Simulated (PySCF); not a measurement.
Isomers of C9H15N, mass 137.120 u with the commonest isotopes. Method: PBE0/pcSseg-1 in PySCF (dipole) on a GFN2-xTB geometry, gas phase. One conformer each, none proved a minimum here; rigid rotors.

Question: Order these by out-of-plane moment Σ m c² = (Ia + Ib − Ic)/2, largest first.
A. `[CH3:1][CH2:2][C@@H:3]([C:4]#[N:5])[C@@H:6]1[CH2:7][CH2:8][C@@H:9]1[CH3:10]` with C1–C2–C3–C4 66°, C2–C3–C6–C7 -177°, C3–C6–C7–C8 -138°, C6–C7–C8–C9 14°, C7–C8–C9–C10 104°, C3–C6–C9–C8 136°
B. `[CH2:1]=[CH:2][C@@H:3]1[CH2:4][C@H:5]([CH:6]2[CH2:7][CH2:8]2)[CH2:9][NH:10]1` with C1–C2–C3–C4 134°, C4–C5–C6–C7 86°, C2–C3–C4–C5 -150°, C3–C4–C5–C6 121°, C5–C6–C7–C8 109°, C4–C5–C9–N10 22°
C. `[H]/[N:4]=[C:3](\[CH:2]=[CH2:1])[C@@H:5]([CH:6]=[CH2:7])[CH:8]([CH3:9])[CH3:10]` with C1–C2–C3–N4 -31°, C2–C3–C5–C6 102°, C3–C5–C6–C7 -113°, C3–C5–C8–C9 63°
D. `[CH:1]1=[N:2][CH2:3][C@@H:4]([CH:5]2[CH2:6][CH2:7][CH2:8]2)[CH2:9][CH2:10]1` with C3–C4–C5–C6 -72°, C1–N2–C3–C4 -19°, N2–C3–C4–C5 -76°, C4–C5–C6–C7 -132°, C5–C6–C7–C8 12°

Answer: C (67.82 u·Å²), D (59.61 u·Å²), B (57.24 u·Å²), A (37.36 u·Å²).

Question: Order these by rotational constant B, smallest first.
A. `[CH3:1][CH2:2][C@@H:3]([C:4]#[N:5])[C@@H:6]1[CH2:7][CH2:8][C@@H:9]1[CH3:10]` with C1–C2–C3–C4 66°, C2–C3–C6–C7 -177°, C3–C6–C7–C8 -138°, C6–C7–C8–C9 14°, C7–C8–C9–C10 104°, C3–C6–C9–C8 136°
B. `[CH2:1]=[CH:2][C@@H:3]1[CH2:4][C@H:5]([CH:6]2[CH2:7][CH2:8]2)[CH2:9][NH:10]1` with C1–C2–C3–C4 134°, C4–C5–C6–C7 86°, C2–C3–C4–C5 -150°, C3–C4–C5–C6 121°, C5–C6–C7–C8 109°, C4–C5–C9–N10 22°
C. `[H]/[N:4]=[C:3](\[CH:2]=[CH2:1])[C@@H:5]([CH:6]=[CH2:7])[CH:8]([CH3:9])[CH3:10]` with C1–C2–C3–N4 -31°, C2–C3–C5–C6 102°, C3–C5–C6–C7 -113°, C3–C5–C8–C9 63°
D. `[CH:1]1=[N:2][CH2:3][C@@H:4]([CH:5]2[CH2:6][CH2:7][CH2:8]2)[CH2:9][CH2:10]1` with C3–C4–C5–C6 -72°, C1–N2–C3–C4 -19°, N2–C3–C4–C5 -76°, C4–C5–C6–C7 -132°, C5–C6–C7–C8 12°

Answer: B (712.4 MHz), D (936.3 MHz), A (966.6 MHz), C (1009 MHz).

Question: Order these by dipole moment, smallest first.
A. `[CH2:1]=[CH:2][C@@H:3]1[CH2:4][C@H:5]([CH:6]2[CH2:7][CH2:8]2)[CH2:9][NH:10]1` with C1–C2–C3–C4 134°, C4–C5–C6–C7 86°, C2–C3–C4–C5 -150°, C3–C4–C5–C6 121°, C5–C6–C7–C8 109°, C4–C5–C9–N10 22°
B. `[H]/[N:4]=[C:3](\[CH:2]=[CH2:1])[C@@H:5]([CH:6]=[CH2:7])[CH:8]([CH3:9])[CH3:10]` with C1–C2–C3–N4 -31°, C2–C3–C5–C6 102°, C3–C5–C6–C7 -113°, C3–C5–C8–C9 63°
C. `[CH3:1][CH2:2][C@@H:3]([C:4]#[N:5])[C@@H:6]1[CH2:7][CH2:8][C@@H:9]1[CH3:10]` with C1–C2–C3–C4 66°, C2–C3–C6–C7 -177°, C3–C6–C7–C8 -138°, C6–C7–C8–C9 14°, C7–C8–C9–C10 104°, C3–C6–C9–C8 136°
D. `[CH:1]1=[N:2][CH2:3][C@@H:4]([CH:5]2[CH2:6][CH2:7][CH2:8]2)[CH2:9][CH2:10]1` with C3–C4–C5–C6 -72°, C1–N2–C3–C4 -19°, N2–C3–C4–C5 -76°, C4–C5–C6–C7 -132°, C5–C6–C7–C8 12°

Answer: A (1.34 D), B (1.88 D), D (2.03 D), C (4.18 D).

```
                        SMILES  point group  Ia (u·Å²)  Ib (u·Å²)  Ic (u·Å²)      κ  μa (D)  μb (D)  μc (D)
CC[C@@H](C#N)[C@@H]1CC[C@@H]1C           C1     263.95     522.82     712.04  -0.57    2.42    3.39    0.40
 [H]/N=C(\C=C)[C@@H](C=C)C(C)C           C1     307.44     500.71     672.50  -0.42    1.26    0.26    1.38
    C=C[C@@H]1C[C@H](C2CC2)CN1           C1     165.28     709.38     760.18  -0.96    1.02    0.87    0.06
        C1=NC[C@@H](C2CCC2)CC1           C1     195.34     539.79     615.91  -0.87    0.81    1.77    0.58
```

Time and hardware: 4 timed runs behind this (PBE0/pcSseg-1 NMR shielding; inputs of 25 atoms) took 54 s to 3.3 min of wall time each, on one thread of AMD EPYC 7R13 (where recorded). Some hosts were shared with other jobs.
